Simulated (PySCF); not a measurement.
Family: boranes of cluster implantation. Gas-phase values, no solvent. Each species was relaxed from one start; no search for lower structures was made at this level.

The LUMO from two functionals at the same geometries (B3LYP-D3(BJ)/def2-SVP), both in PySCF: PBE-D3(BJ)/def2-SVP and B3LYP-D3(BJ)/def2-SVP. B3LYP has the VWN-RPA correlation part, as in Gaussian. 

```
species                 B3LYP-D3(BJ)/def2-SVP (eV)
----------------------  --------------------------
diborane(6), B2H6                            -1.12
decaborane(14), B10H14                       -2.88
ortho-carborane                              -0.46
```

### Question
What does PBE-D3(BJ)/def2-SVP give for each?

### Answer

- diborane(6), B2H6: -1.99
- decaborane(14), B10H14: -3.57
- ortho-carborane: -1.21
Over these rows, drawn at random from the members with no instability flagged (it was tested for open shells, ions and some series alone), PBE minus B3LYP-D3(BJ): mean -0.77 eV, from -0.87 eV to -0.70 eV.
